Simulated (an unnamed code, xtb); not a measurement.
**Two isomers of CH2F2Sn**

Structure I: `[CH2]=[Sn]([F])[F]`, a singlet. Structure II: `F[CH2][Sn][F]`, a singlet. Both are isolated molecules in the gas phase, relaxed with B3LYP-D3(BJ)/def2-SVP; the shapes shown needn't be the lowest conformers.

I (Å):

```xyz
6

C    -1.1732   -1.5675   -0.8808
F    -0.2514   -2.2161   -4.1720
F    -0.1867    0.6358   -3.3857
Sn   -1.0248   -1.0287   -2.8474
H    -1.6581   -0.7739   -0.2900
H    -1.6975   -2.5307   -0.7743
```

II (Å):

```xyz
6

C     1.2152   -1.3910   -1.0387
F     0.1282   -2.0975   -1.5440
F     2.4096    1.1301    0.1285
Sn    0.5829    0.6877   -0.4731
H     1.6243   -1.9225   -0.1581
H     2.0189   -1.3563   -1.7991
```

Energies in hartree; the thermal terms are from B3LYP-D3(BJ)/def2-SVP harmonic frequencies (ideal gas, rigid rotor, one conformer each, 298.15 K, 1 atm) and include the zero-point energy:

```
                               I           II
E, CCSD(T)/def2-TZVP  −452.357931  −452.380966
   zero-point energy     0.026889     0.029432
        H(298 K) − E     0.033612     0.036004
        G(298 K) − E    −0.003687    −0.002115
```

Q: Work out ΔE, ΔE₀, ΔH and ΔG for I → II in kJ/mol (1 Eh = 2625.50 kJ/mol) and the equilibrium ratio [II]/[I].

A: 1. ΔE = −452.380966 − (−452.357931) = −0.023035 Eh = −60.48 kJ/mol.
2. ΔE₀ = ΔE + ΔZPE = −0.023035 + (+0.002543) Eh = −53.80 kJ/mol.
3. ΔH = ΔE + (+0.002392) Eh = −54.20 kJ/mol.
4. ΔG = ΔE + (+0.001572) Eh = −56.35 kJ/mol, so ΔS = (ΔH − ΔG)/T = +7.2 J/(mol K).
5. kT = 0.9442 mEh, so K = [II]/[I] = exp(−ΔG/kT) = exp(+22.73) ≈ 7.5 × 10^9.

Structure II is favoured at this temperature. An error of 4 kJ/mol in ΔG would change K by a factor of 5. Mirror images and further conformers aren't counted.

As drawn, II has 1 C–F, 1 C–Sn in place of 1 C=Sn, 1 F–Sn.

Other levels gave ΔE = −151.8 (GFN2-xTB); −319.1 (HF/STO-3G, GFN2-xTB geometries); −129.2 (r2SCAN-D4/def2-SVP, GFN2-xTB geometries); −106.8 (B3LYP-D3(BJ)/def2-SVP); −109.6 (HF/def2-TZVP); −66.6 (MP2/def2-TZVP) kJ/mol. The correlated steps freeze 7 core orbitals; the filled d shell of Sn is correlated, in a basis made for valence electrons. Atoms past krypton carry core potentials in the def2 sets, without spin–orbit terms. Programs: unnamed code, xtb 6.7.1.

Wall-clock times with 6 atoms in the input: unnamed code (10 runs), 1.8 s to 3.4 min each. They ran on one thread of Intel Xeon at 2.5 GHz (Skylake/Cascade Lake). The times give a sense of scale. The hosts were shared, and the unnamed code was a development build.
